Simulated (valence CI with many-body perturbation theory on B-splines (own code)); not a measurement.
# Lv45+: magnetic and hyperfine properties of the levels

Level of theory: valence CI with perturbative core correlation (CI+MBPT): three valence electrons over a frozen Dirac-Fock core [Xe] 4f14, radial functions for each j: 7 s, 7 p, 8 d, 6 f, 4 g, 1 h, with the one-electron correlation potential Σ1 (screened to all orders), the two-electron term Σ2, the three-electron term Σ3, Breit, model QED; selected single and double excitations, second order for the rest, scaled by the run's own slope (own B-spline code, finite nucleus).

The last digits are not significant, and no measured levels were compared; by estimate large intervals hold to a few tenths of a per cent, small ones and those within an open d or f shell to about a per cent. Excitations out of the core, of the other parity, are not computed and may begin above about 144 eV (a cautious bound); beyond it only levels of the ground parity were kept, without lifetimes. The start configuration was taken from a lighter ion of the sequence.

A/g_I is the dipole constant over the nuclear g factor μ/I (μ in nuclear magnetons, uniformly magnetised nucleus), B/Q the quadrupole constant per barn. Both hold the static response of the core; the bare values leave it out. Large factors of s and p1/2 electrons are usually good to 5 to 10 %; those of open d and f shells near neutrality can be off by tens of per cent, and small factors of p3/2, d and f electrons come from cancelling terms and can be off by a factor of two or in sign, in half-filled shells by more. B is blank for J = 1/2, where it vanishes, and for nearly pure S terms. Energies count from the lowest level.

Levels are named by their leading jj configuration (3d3/2^4 stands for four electrons in 3d with j = 3/2), which in mixed levels can hold well under half, so a name can repeat and another be missing. Letters in brackets count levels of one name in rising energy.

```csv
Level,E (cm⁻¹),g,A/g_I (MHz),A/g_I bare,B/Q (MHz/b),B/Q bare
(5d3/2^3) J=3/2,0,0.761,47400,48100,-42400,-39700
(5d3/2^2 5d5/2) J=5/2 [a],383340,1.064,23100,26300,-23900,-22700
(5d3/2^2 5d5/2) J=3/2,397500,1.156,16400,20700,-4230,-3810
(5d3/2^2 5d5/2) J=1/2,413340,1.775,-34100,-25300,,
(5d3/2^2 5d5/2) J=9/2,413360,1.026,27100,30400,39200,34700
(5d3/2^2 5d5/2) J=7/2,414350,1.033,26200,29400,16400,14400
(5d3/2^2 5d5/2) J=5/2 [b],480260,1.203,12800,17500,66500,60400
(5d3/2 5d5/2^2) J=7/2 [a],791230,1.145,16200,19800,-10400,-9970
(5d3/2 5d5/2^2) J=9/2,807190,1.132,18100,22000,5990,4390
(5d3/2 5d5/2^2) J=3/2 [a],817280,1.098,21500,25400,-35800,-32700
(5d3/2 5d5/2^2) J=1/2,825720,1.552,-19400,-13900,,
(5d3/2 5d5/2^2) J=5/2 [a],826120,1.342,-771,3920,39100,35600
(5d3/2 5d5/2^2) J=11/2,833620,1.086,21700,25200,76900,70400
(5d3/2 5d5/2^2) J=7/2 [b],855070,1.077,22900,26500,17500,16700
(5d3/2 5d5/2^2) J=5/2 [b],856030,1.072,23900,27800,-14100,-12900
(5d3/2 5d5/2^2) J=3/2 [b],911640,0.849,42500,44800,52700,48500
(5d5/2^3) J=9/2,1215100,1.181,13100,16900,2230,2130
(5d5/2^3) J=3/2,1249000,1.176,13300,17000,757,717
(5d5/2^3) J=5/2,1276800,1.182,13100,16900,1940,1860
```

The run behind this took 43 s of wall time on one thread of Intel Xeon at 2.3 GHz. The host was shared with other jobs, which can slow a run.
